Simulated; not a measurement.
Lv, configuration [Rn] 5f14 6d9.5 7s2 7p4 6f0.5 (fractional occupations, a model configuration). Method: Dirac Kohn-Sham, PBE, spin-unpolarised, spherical densities, point nucleus; open shells fill j = l - 1/2 first; computed with a radial shooting solver on a logarithmic mesh with Libxc functionals.

Spin-orbit splittings of the eigenvalues, e(l+1/2) - e(l-1/2), with zeta = 2 splitting/(2l+1) and mean radii in bohr:

| shell | occ. | splitting (eV) | zeta (eV) | <r> j=l-1/2 | <r> j=l+1/2 |
|---|---|---|---|---|---|
| 2p | 6 | 13450 | 8967 | 0.02852 | 0.04282 |
| 3p | 6 | 3278 | 2185 | 0.09170 | 0.1172 |
| 3d | 10 | 525.9 | 210.4 | 0.09967 | 0.1064 |
| 4p | 6 | 945.5 | 630.3 | 0.2092 | 0.2553 |
| 4d | 10 | 144.3 | 57.73 | 0.2463 | 0.2580 |
| 4f | 14 | 42.95 | 12.27 | 0.2369 | 0.2424 |
| 5p | 6 | 277.7 | 185.2 | 0.4264 | 0.5148 |
| 5d | 10 | 37.73 | 15.09 | 0.5399 | 0.5648 |
| 5f | 14 | 8.513 | 2.432 | 0.6349 | 0.6497 |
| 6p | 6 | 63.61 | 42.41 | 0.8884 | 1.107 |
| 6d | 9.5 | 5.630 | 2.252 | 1.355 | 1.445 |
| 7p | 4 | 7.054 | 4.703 | 2.287 | 3.176 |

Empty levels of this run are not shown, since the potential may be unsettled where no density lies.

Timing: the calculation behind this took 0.68 s of wall time on one thread (processor not recorded).
